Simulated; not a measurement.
Geometry optimisation, DFT PBE, scalar-relativistic, plane waves, PAW.

Input:

```yaml
crystal:
  lattice:
    - [5.727565, 0.0, 0.0]
    - [4.295674, 7.440325, 0.0]
    - [0.0, 0.0, 17.676537]
  atoms:
    - { symbol: Al, position: [0.1666667, 0.1111111, 0.0565722] }
    - { symbol: Al, position: [0.6666667, 0.1111111, 0.0565722] }
    - { symbol: Al, position: [0.1666667, 0.4444444, 0.0565722] }
    - { symbol: Al, position: [0.6666667, 0.4444444, 0.0565722] }
    - { symbol: Al, position: [0.1666667, 0.7777778, 0.0565722] }
    - { symbol: Al, position: [0.6666667, 0.7777778, 0.0565722] }
    - { symbol: Al, position: [-0.1666667, 0.2222222, 0.1888531] }
    - { symbol: Al, position: [0.3333333, 0.2222222, 0.1888531] }
    - { symbol: Al, position: [-0.1666667, 0.5555556, 0.1888531] }
    - { symbol: Al, position: [0.3333333, 0.5555556, 0.1888531] }
    - { symbol: Al, position: [-0.1666667, 0.8888889, 0.1888531] }
    - { symbol: Al, position: [0.3333333, 0.8888889, 0.1888531] }
    - { symbol: Al, position: [0.0, 0.0, 0.321134] }
    - { symbol: Al, position: [0.5, 0.0, 0.321134] }
    - { symbol: Al, position: [0.0, 0.3333333, 0.321134] }
    - { symbol: Al, position: [0.5, 0.3333333, 0.321134] }
    - { symbol: Al, position: [0.0, 0.6666667, 0.321134] }
    - { symbol: Al, position: [0.5, 0.6666667, 0.321134] }
    - { symbol: Al, position: [0.2307629, 0.8234804, 0.4359755] }
basis:
  ecutwfc: 420.0
kpoints:
  mp_grid: { grid: [3, 2, 1] }
hamiltonian:
  xc: pbe
  pseudopotentials: { kind: paw, paw: { folder: soft_1 } }
scf:
  occupations: { method: gaussian, width: 0.05 }
  lower_state_search: "off"
relax:
  f_tol: 0.03
  max_steps: 60
  adjacent_minimum: "off"
  constraints: [{ sites: [0, 1, 2, 3, 4, 5] }]
```

Run as:

```bash
$ dft run input.yaml --threads 1 --pin off --max-ram 3072MiB --backend cpu --events-out ev --progress --plain --runs-dir out
```

Q: Where does it end, and by what steps?

A: It converged. The force dipped under the threshold on the way, but the program's further checks kept it going. Limits of this set-up: coarse k mesh, thin slab, slab without dipole correction. After 6 steps the energy has fallen by 0.291 eV; Al19 moved furthest, 0.48 Å. Joined: Al14–Al19 (3.34 → 2.82 Å).

```json
{"step": "0", "energy less start (eV)": "0.0000", "largest force component (eV/Å)": "1.044", "accepted": "yes"}
{"step": "1", "energy less start (eV)": "-0.2217", "largest force component (eV/Å)": "0.253", "accepted": "yes"}
{"step": "2", "energy less start (eV)": "-0.2568", "largest force component (eV/Å)": "0.219", "accepted": "yes"}
{"step": "3", "energy less start (eV)": "-0.2803", "largest force component (eV/Å)": "0.075", "accepted": "yes"}
{"step": "4", "energy less start (eV)": "-0.2862", "largest force component (eV/Å)": "0.056", "accepted": "yes"}
{"step": "5", "energy less start (eV)": "-0.2899", "largest force component (eV/Å)": "0.019", "accepted": "yes"}
{"step": "6", "energy less start (eV)": "-0.2907", "largest force component (eV/Å)": "0.011", "accepted": "yes"}
```

```xyz
19
Lattice="5.7276 0.0000 0.0000 4.2957 7.4403 0.0000 0.0000 0.0000 17.6765" Properties=species:S:1:pos:R:3
Al 1.432 0.827 1.000
Al 4.296 0.827 1.000
Al 2.864 3.307 1.000
Al 5.728 3.307 1.000
Al 4.296 5.787 1.000
Al 7.159 5.787 1.000
Al -0.021 1.642 3.364
Al 2.830 1.627 3.403
Al 1.450 4.122 3.339
Al 4.302 4.125 3.375
Al 2.832 6.593 3.407
Al 5.704 6.601 3.390
Al -0.184 0.149 5.708
Al 2.759 -0.004 5.846
Al 1.475 2.485 5.791
Al 4.271 2.506 5.778
Al 3.047 4.997 5.914
Al 5.903 4.822 5.688
Al 5.275 6.355 7.745
```

Whether the end is a true minimum wasn't checked by a vibrational analysis.

Run time: 51 s on 1 thread of Arm Neoverse V2, on a shared host, peak memory 0.65 GiB.
